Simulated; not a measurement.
C3H6Al, SMILES `C=[CH][Al-][CH3]` (lower singlet) (charge -1, multiplicity 1). This singlet lies 0.81 eV below the relaxed triplet at the level frozen-core SC-NEVPT2@CASSCF(2e,2o)/aug-cc-pVTZ.

Cartesian coordinates (Å):
```xyz
10

C     -2.2329     0.2208    -0.0341
C     -0.9699    -0.2199    -0.0412
Al     0.2939    -0.0739     1.5598
C      2.0327    -0.0362     0.4794
H     -2.8944     0.2077    -0.9056
H     -2.6749     0.6322     0.8761
H     -0.6285    -0.6197    -1.0084
H      2.0187     0.7970    -0.2409
H      2.9438     0.0535     1.0806
H      2.1114    -0.9615    -0.1147
```
Charge -1, spin multiplicity 1.

The restricted HF start is unstable towards unrestricted orbitals.

Give the natural occupations of the active orbitals, the CASSCF energy and the corrected energy for the program with frozen-core SC-NEVPT2@CASSCF(2e,2o)/aug-cc-pVTZ // PBE0-D3(BJ)/def2-TZVPD.


The natural occupations comes out as 1.92, 0.08, the CASSCF energy comes out as -359.0370 Ha and the corrected energy comes out as -359.6176 Ha.
